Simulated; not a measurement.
Neutral flerovium inside a hard spherical wall (all orbitals vanish at R), configuration held at [Rn] 5f14 6d10 7s2 7p2 and not refilled when levels cross. Method: scalar-relativistic Kohn-Sham, LDA (Slater exchange, VWN5 correlation), spin-unpolarised, spherical densities, point nucleus; computed with a radial shooting solver on a logarithmic mesh with Libxc functionals. Eigenvalues in eV, with the zero of energy where the potential of the charges vanishes at infinity; a dash marks a level that is unbound or too diffuse for the functional's potential to be trusted. A positive occupied level is held by the wall or, in an anion where self-interaction has pushed it up, behind a barrier. The pressure on the wall is -dE/dV.

| R (bohr) | E (hartree) | kinetic (hartree) | e(6p) | e(6d) | e(7s) | e(7p) | e(7d, empty) | e(6f, empty) | pressure (GPa) |
|---|---|---|---|---|---|---|---|---|---|
| free | -49411.5469 | 68150.350 | -77.676 | -17.257 | -16.048 | -3.436 | - | - | 0 |
| 15 | -49411.5469 | 68150.351 | -77.675 | -17.255 | -16.046 | -3.435 | 0.850 | 2.195 | < 0.0001 |
| 12 | -49411.5467 | 68150.353 | -77.655 | -17.236 | -16.028 | -3.419 | 1.264 | 3.186 | 0.00299 |
| 8 | -49411.5378 | 68150.407 | -77.229 | -16.818 | -15.642 | -3.019 | 3.390 | 6.641 | 0.316 |
| 7 | -49411.5232 | 68150.485 | -76.811 | -16.413 | -15.275 | -2.560 | 4.937 | 8.512 | 1.09 |
| 6 | -49411.4831 | 68150.677 | -76.039 | -15.674 | -14.609 | -1.573 | 7.737 | 11.304 | 4.23 |
| 3 | -49408.2334 | 68166.001 | -58.154 | 1.251 | 4.918 | 31.689 | 66.968 | 45.694 | 1550 |

Cost: 7 timed runs behind this took 0.22 to 0.25 s of wall time each (median 0.23 s), on one thread (processor not recorded).
